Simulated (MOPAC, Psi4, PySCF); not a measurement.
Internal rotation in SMILES CCCCC(F)(F)F (C5H9F3), singlet. Scanned: dihedral C1–C2–C3–C4; all other coordinates were relaxed at GFN2-xTB. Points at φ and −φ are mirror images. Heavy atoms are numbered in the order of the SMILES CCCCC(F)(F)F, hydrogens after them in the order of the atoms that carry them; the mirror image has the same energies with the sign of each dihedral reversed.

- AM1, restricted, heats of formation // GFN2-xTB (MOPAC)
- PBE/def2-SVP // GFN2-xTB (Psi4)
- RHF/STO-3G = restricted Hartree-Fock/STO-3G // GFN2-xTB run with PySCF

Energies in kJ/mol, each method relative to its own lowest point.

```json
[
 {"φ / °": "-165", "AM1": "1.0", "PBE/def2-SVP": "2.0", "RHF/STO-3G": "2.0"},
 {"φ / °": "-150", "AM1": "3.4", "PBE/def2-SVP": "6.8", "RHF/STO-3G": "7.0"},
 {"φ / °": "-135", "AM1": "5.9", "PBE/def2-SVP": "11.9", "RHF/STO-3G": "12.0"},
 {"φ / °": "-120", "AM1": "7.0", "PBE/def2-SVP": "14.0", "RHF/STO-3G": "14.2"},
 {"φ / °": "-105", "AM1": "6.1", "PBE/def2-SVP": "11.9", "RHF/STO-3G": "12.2"},
 {"φ / °": "-90", "AM1": "4.1", "PBE/def2-SVP": "7.1", "RHF/STO-3G": "7.6"},
 {"φ / °": "-75", "AM1": "3.2", "PBE/def2-SVP": "3.4", "RHF/STO-3G": "4.2"},
 {"φ / °": "-60", "AM1": "3.9", "PBE/def2-SVP": "3.0", "RHF/STO-3G": "4.0"},
 {"φ / °": "-45", "AM1": "6.3", "PBE/def2-SVP": "6.3", "RHF/STO-3G": "7.7"},
 {"φ / °": "-30", "AM1": "10.5", "PBE/def2-SVP": "12.6", "RHF/STO-3G": "14.3"},
 {"φ / °": "-15", "AM1": "14.9", "PBE/def2-SVP": "19.0", "RHF/STO-3G": "20.8"},
 {"φ / °": "0", "AM1": "16.8", "PBE/def2-SVP": "21.5", "RHF/STO-3G": "23.6"},
 {"φ / °": "15", "AM1": "14.9", "PBE/def2-SVP": "19.0", "RHF/STO-3G": "20.8"},
 {"φ / °": "30", "AM1": "10.5", "PBE/def2-SVP": "12.6", "RHF/STO-3G": "14.3"},
 {"φ / °": "45", "AM1": "6.3", "PBE/def2-SVP": "6.3", "RHF/STO-3G": "7.7"},
 {"φ / °": "60", "AM1": "3.9", "PBE/def2-SVP": "3.0", "RHF/STO-3G": "4.0"},
 {"φ / °": "75", "AM1": "3.2", "PBE/def2-SVP": "3.4", "RHF/STO-3G": "4.2"},
 {"φ / °": "90", "AM1": "4.1", "PBE/def2-SVP": "7.1", "RHF/STO-3G": "7.6"},
 {"φ / °": "105", "AM1": "6.1", "PBE/def2-SVP": "11.9", "RHF/STO-3G": "12.2"},
 {"φ / °": "120", "AM1": "7.0", "PBE/def2-SVP": "14.0", "RHF/STO-3G": "14.2"},
 {"φ / °": "135", "AM1": "5.9", "PBE/def2-SVP": "11.9", "RHF/STO-3G": "12.0"},
 {"φ / °": "150", "AM1": "3.4", "PBE/def2-SVP": "6.8", "RHF/STO-3G": "7.0"},
 {"φ / °": "165", "AM1": "1.0", "PBE/def2-SVP": "2.0", "RHF/STO-3G": "2.0"},
 {"φ / °": "180", "AM1": "0.0", "PBE/def2-SVP": "0.0", "RHF/STO-3G": "0.0"}
]
```
